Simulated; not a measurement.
All-electron atom: Am LXXIII in [Ar] 3d5 (the NIST ground configuration). All-electron calculation, scalar-relativistic Kohn-Sham, SCAN, spin-polarised, spherical densities, finite nucleus; open shells are filled with parallel spins first (spin-orbit coupling, left out, can overturn this in heavy ions); meta-GGA in the generalised Kohn-Sham scheme; Fermi nuclear charge, rms radius 5.9048 fm. Program: a radial shooting solver on a logarithmic mesh with Libxc functionals. Some entries of the table are withheld. Estimate them.

orbital,occ.,eigenvalue (eV),<r> (bohr)
1s up,1,-131154.0,0.01301
1s down,1,-131152.7,0.01301
2s up,1,-29305.05,0.05434
2s down,1,-29266.86,0.05428
2p up,3,(1),0.05100
2p down,3,(2),0.05093
3s up,1,(3),0.1356
3s down,1,(4),0.1359
3p up,3,-9883.889,0.1385
3p down,3,-9832.562,0.1389
3d up,5,-9003.641,0.1246

Answer. 
(1) 2p up eigenvalue (eV): -25065.23
(2) 2p down eigenvalue (eV): -25031.13
(3) 3s up eigenvalue (eV): -11089.01
(4) 3s down eigenvalue (eV): -11035.66

Time and hardware: the calculation behind this took 0.11 s on one thread (processor not recorded).
